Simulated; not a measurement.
Values are calculated unless marked as measured or tabulated.
Q: The mean radii <r> (bohr) of the occupied orbitals of an atom or ion are listed with their occupations. Code: a radial shooting solver on a logarithmic mesh with Libxc functionals. Model: non-relativistic Kohn-Sham, TPSS, spin-polarised, spherical densities, point nucleus; meta-GGA in the generalised Kohn-Sham scheme.

| orbital | occ. | <r> |
|---|---|---|
| 1s up | 1 | 0.01301 |
| 1s down | 1 | 0.01301 |
| 2s up | 1 | 0.05402 |
| 2s down | 1 | 0.05402 |
| 2p up | 3 | 0.04544 |
| 2p down | 3 | 0.04544 |
| 3s up | 1 | 0.1322 |
| 3s down | 1 | 0.1322 |
| 3p up | 3 | 0.1247 |
| 3p down | 3 | 0.1247 |
| 3d up | 5 | 0.1071 |
| 3d down | 5 | 0.1071 |
| 4s up | 1 | 0.2712 |
| 4s down | 1 | 0.2711 |
| 4p up | 3 | 0.2678 |
| 4p down | 3 | 0.2678 |
| 4d up | 5 | 0.2585 |
| 4d down | 5 | 0.2585 |
| 4f up | 7 | 0.2367 |
| 4f down | 7 | 0.2367 |
| 5s up | 1 | 0.5244 |
| 5s down | 1 | 0.5244 |
| 5p up | 3 | 0.5349 |
| 5p down | 3 | 0.5349 |
| 5d up | 5 | 0.5588 |
| 5d down | 5 | 0.5588 |
| 5f up | 7 | 0.6162 |
| 5f down | 7 | 0.6161 |
| 6s up | 1 | 1.065 |
| 6s down | 1 | 1.065 |
| 6p up | 3 | 1.136 |
| 6p down | 3 | 1.136 |
| 6d up | 5 | 1.364 |
| 6d down | 5 | 1.359 |
| 7s up | 1 | 2.606 |
| 7s down | 1 | 2.594 |
| 7p up | 3 | 3.119 |
| 7p down | 1 | 3.177 |

Name the element and its charge. Open shells, if any, are filled with parallel spins first.

A: Z = 116, livermorium, charge 0: Lv in [Rn] 5f14 6d10 7s2 7p4. The 1s radius gives Z: for a bare nucleus <r> = 1.5/Z, 0.01293 bohr for Z = 116, and screening makes it slightly larger (0.01301 here). The occupations add up to 116, and the charge is Z minus that.

Run time: the run behind this took 0.29 s of wall time on one thread (processor not recorded).
